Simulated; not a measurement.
The radium ion Ra1.75+, 86.25 electrons, occupied as [Rn] 7s(up 0.25, down 0) (fractional occupations, a model configuration).

Calculated with a radial shooting solver on a logarithmic mesh with Libxc functionals: scalar-relativistic Kohn-Sham, BLYP, spin-polarised, spherical densities, point nucleus.

Energy parts (eV):
part                       energy
total                  -679605.39
kinetic                 786387.87
electron-nucleus      -1709005.00
Hartree                 254907.69
exchange-correlation    -11895.95

Orbitals (lengths in bohr, moments of r in powers of bohr; r(90%) holds 90 % of the orbital's charge):
| orbital | occ. | eigenvalue (eV) | r(90%) | <r> |
|---|---|---|---|---|
| 1s up | 1 | -104263.7 | 0.0268 | 0.01455 |
| 1s down | 1 | -104263.7 | 0.0268 | 0.01455 |
| 2s up | 1 | -19169.81 | 0.0954 | 0.06116 |
| 2s down | 1 | -19169.81 | 0.0954 | 0.06116 |
| 2p up | 3 | -16145.88 | 0.0922 | 0.05639 |
| 2p down | 3 | -16145.88 | 0.0922 | 0.05639 |
| 3s up | 1 | -4762.778 | 0.232 | 0.1578 |
| 3s down | 1 | -4762.777 | 0.232 | 0.1578 |
| 3p up | 3 | -3913.763 | 0.241 | 0.1611 |
| 3p down | 3 | -3913.762 | 0.241 | 0.1611 |
| 3d up | 5 | -3128.538 | 0.226 | 0.1463 |
| 3d down | 5 | -3128.537 | 0.226 | 0.1463 |
| 4s up | 1 | -1176.116 | 0.492 | 0.3438 |
| 4s down | 1 | -1176.114 | 0.492 | 0.3438 |
| 4p up | 3 | -898.4780 | 0.533 | 0.3687 |
| 4p down | 3 | -898.4760 | 0.533 | 0.3687 |
| 4d up | 5 | -602.6551 | 0.570 | 0.3843 |
| 4d down | 5 | -602.6529 | 0.570 | 0.3843 |
| 4f up | 7 | -282.8967 | 0.606 | 0.3877 |
| 4f down | 7 | -282.8944 | 0.606 | 0.3877 |
| 5s up | 1 | -252.9070 | 1.03 | 0.7312 |
| 5s down | 1 | -252.9030 | 1.03 | 0.7312 |
| 5p up | 3 | -169.9981 | 1.18 | 0.8255 |
| 5p down | 3 | -169.9930 | 1.18 | 0.8255 |
| 5d up | 5 | -79.5745 | 1.46 | 0.9958 |
| 5d down | 5 | -79.5662 | 1.46 | 0.9958 |
| 6s up | 1 | -45.3447 | 2.38 | 1.669 |
| 6s down | 1 | -45.3276 | 2.38 | 1.668 |
| 6p up | 3 | -26.7744 | 3.00 | 2.073 |
| 6p down | 3 | -26.7408 | 3.00 | 2.071 |
| 7s up | 0.25 | -11.5314 | 5.71 | 4.026 |
| 7s down | 0 | -11.4539 | 5.72 | 4.033 |

The highest occupied level is 7s up at -11.531 eV. The density falls to 0.001 e/bohr^3 at r = 4.14 bohr.

Run time: the calculation behind this took 0.44 s on one thread (processor not recorded).
